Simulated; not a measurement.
Computed with an electronic-structure code on PBE0-D4/def2-TZVP structures; ΔE is electronic, products minus reactants. CCSD(T)/CBS is the MP2 limit (def2-TZVPP, def2-QZVPP) plus CCSD(T) − MP2 in def2-TZVPP, frozen cores. This one scheme is used for every species. Functionals use def2-TZVPP. B3LYP here is the variant with VWN-RPA as its local correlation; programs differ in this. One conformer a species, not always the lowest.

`C[SiH](O)[Si](O)(F)F` → `C[Si](O)(F)F` + `O[SiH]`  (silylene formation by 1,1-elimination)

`C[SiH](O)[Si](O)(F)F`:

Cartesian coordinates in Å:
```
C -1.729 1.223 -0.136
Si -0.015 0.662 -0.571
O -0.092 -0.104 -2.033
Si 0.843 -0.859 0.994
O 1.993 -1.728 0.236
F -0.266 -1.845 1.580
F 1.456 -0.159 2.289
H -2.406 0.372 -0.041
H -1.724 1.768 0.812
H -2.116 1.890 -0.910
H 0.921 1.823 -0.616
H 0.675 -0.615 -2.300
H 2.460 -2.427 0.699
```

`C[Si](O)(F)F`:

```xyz
9

C     0.148    0.929   -0.835
Si   -0.329   -0.378    0.355
O     0.998   -1.107    0.934
F    -1.186    0.221    1.552
F    -1.286   -1.451   -0.324
H     0.776    1.678   -0.349
H     0.708    0.501   -1.669
H    -0.738    1.427   -1.234
H     0.910   -1.817    1.571
```

`O[SiH]`:

Cartesian coordinates in Å:
```
O -0.770 0.106 0.022
Si 0.796 -0.432 0.111
H -1.421 -0.526 0.337
H 1.395 0.852 -0.469
```

```tsv
level	ΔE (kcal/mol)	difference from CCSD(T)/CBS
PBE-D4	40.3	2.6
r2SCAN-D4	42.0	4.3
PBE0-D4	42.1	4.4
B3LYP-D4	37.7	0.0
ωB97X-V	40.6	2.9
ωB97M-V	35.5	-2.2
r2SCAN	41.3	3.6
PBE0	39.8	2.1
B3LYP	33.7	-4.0
MP2/def2-TZVPP	38.8	1.1
CCSD(T)/def2-TZVPP	35.9	-1.8
HF/def2-QZVPP	33.4	-4.3
MP2/def2-QZVPP	39.8	2.1
HF/CBS(def2)	33.4	-4.3
MP2/CBS(def2)	40.6	2.9
CCSD/CBS(def2)	37.1	-0.6
CCSD(T)/CBS	37.7	0
```

Largest T1 diagnostic among the species: 0.016.

From PBE to PBE0 (25 % exact exchange), in def2-TZVPP and without D4, ΔE moves by +2.0 kcal/mol. The D4 term adds +4.0 kcal/mol with B3LYP and +2.3 kcal/mol with PBE0; it sums over pairs of atoms, weighted by their polarisabilities, and B3LYP, whose exchange is more repulsive, gets the larger term. In def2-TZVPP, CCSD(T) changes the Hartree–Fock value by +2.5 kcal/mol (the triples alone add +0.6 kcal/mol) and MP2 changes it by +5.3 kcal/mol.

CCSD(T)/CBS has its own doubt, a few kJ/mol and more with outer-core shells, so smaller differences from it don't rank the levels.

Wall times of runs on species here (4 to 13 atoms): PBE-D4/def2-TZVPP single point (3 runs), 0.4 to 4.9 s each on 2 to 4 threads, plus one NVIDIA H100 GPU for one of the runs; B97M-V/def2-TZVPP single point (2 runs), 1.1 to 4.4 s each on 4 threads; B3LYP-D4/def2-TZVPP single point (3 runs), 0.4 to 3.8 s each on 2 to 4 threads, plus one NVIDIA H100 GPU for one of the runs; CCSD(T)/def2-QZVPP single point, 8.5 s on 4 threads; CCSD(T)/def2-TZVPP single point (3 runs), 1 to 73 s each on 2 to 4 threads, plus one NVIDIA H100 GPU for one of the runs; PBE0-D4/def2-TZVP vibrational analysis (2 runs), 6 to 72 s each on 4 threads. They ran on various AMD EPYC and Arm Neoverse processors. The hosts and some GPUs were shared with other jobs. The program was a development build.
